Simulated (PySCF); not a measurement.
# How methods differ on the ionisation energy of Mt⁸⁸⁺

Mt⁸⁸⁺ [Ar] 3d3 [3d3/2^3, M_J = 3/2] → Mt⁸⁹⁺ [Ar] 3d2 [3d3/2^2, M_J = 2], as a difference of total energies. All numbers are calculated (PySCF 2.14, the two-component X2C-1e Hamiltonian, in an even-tempered Gaussian basis (14 s from 40 bohr⁻², ratio 2.8; 13 p from 52 bohr⁻², ratio 2.8; 8 d from 52 bohr⁻², ratio 2.8; 3 f from 160 bohr⁻², ratio 3)). Correlated levels: [Ne] frozen; the 58 highest virtual spinors dropped. "Screened" scales the spin-orbit matrix elements by Boettger's factors to mimic the two-electron term; Breit and QED terms are absent.

```tsv
method	ionisation energy (eV)
GHF (spin-free)	13190.4
GMP2 (spin-free)	13190.4
GHF (screened spin-orbit)	13438.6
GMP2 (screened spin-orbit)	13439.6
```

Breit and QED terms and the two-electron picture change are absent.

The spin-free rows relax to the high-spin LS determinant and lack the spin-orbit shift.

The labels give the starting determinants; with spin-orbit coupling the two ends relaxed to ⟨J²⟩ = 3.75, ⟨L²⟩ = 7.67, ⟨S²⟩ = 2.35 and ⟨J²⟩ = 6.00, ⟨L²⟩ = 10.29, ⟨S²⟩ = 1.83.

For comparison: 13400 ± 300 eV (theoretical estimate listed by NIST; NIST Atomic Spectra Database, ionization energies).
